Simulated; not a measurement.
Pr III, 57 electrons, occupied as [Xe] 4f2.75 6s0.25 (fractional occupations, a model configuration). Method: scalar-relativistic Kohn-Sham, PBE, spin-polarised, spherical densities, point nucleus; open shells are filled with parallel spins first (spin-orbit coupling, left out, can overturn this in heavy ions); computed with a radial shooting solver on a logarithmic mesh with Libxc functionals.

Radial electron density D(r) = 4 pi r^2 rho(r):

| r (bohr) | D(r) (e/bohr) | spin D(r) |
|---|---|---|
| 0.001347 | 4.879 | 0.0000803 |
| 0.001811 | 7.877 | 0.000129 |
| 0.002454 | 12.63 | 0.000205 |
| 0.003326 | 19.71 | 0.000315 |
| 0.004507 | 29.67 | 0.000464 |
| 0.006108 | 42.49 | 0.000638 |
| 0.008213 | 56.61 | 0.000791 |
| 0.01113 | 69.81 | 0.000845 |
| 0.01508 | 77.28 | 0.000674 |
| 0.02044 | 76.06 | 0.000227 |
| 0.02749 | 69.95 | -0.000282 |
| 0.03725 | 70.04 | -0.000407 |
| 0.05048 | 84.89 | -0.0000696 |
| 0.06842 | 101.4 | -0.000870 |
| 0.09273 | 95.09 | -0.00373 |
| 0.1247 | 77.01 | 0.00338 |
| 0.169 | 81.38 | 0.0666 |
| 0.229 | 86.67 | 0.283 |
| 0.3103 | 54.32 | 0.790 |
| 0.4172 | 32.73 | 1.58 |
| 0.5655 | 38.75 | 2.33 |
| 0.7664 | 28.68 | 2.45 |
| 1.039 | 13.44 | 1.95 |
| 1.408 | 8.790 | 1.15 |
| 1.893 | 5.240 | 0.469 |
| 2.565 | 1.625 | 0.188 |
| 3.476 | 0.3030 | 0.121 |
| 4.711 | 0.06035 | 0.0527 |
| 6.334 | 0.009256 | 0.00917 |
| 8.584 | 0.0004014 | 0.000401 |

D(r) has 4 maxima, at r = 0.0167, 0.0741, 0.210, 0.579 bohr, and minima at 0.0323, 0.138, 0.424 bohr, inside which lie 1.95, 11.20, 29.09 electrons.

The run behind this needed 0.23 s (wall time) on one thread (processor not recorded).
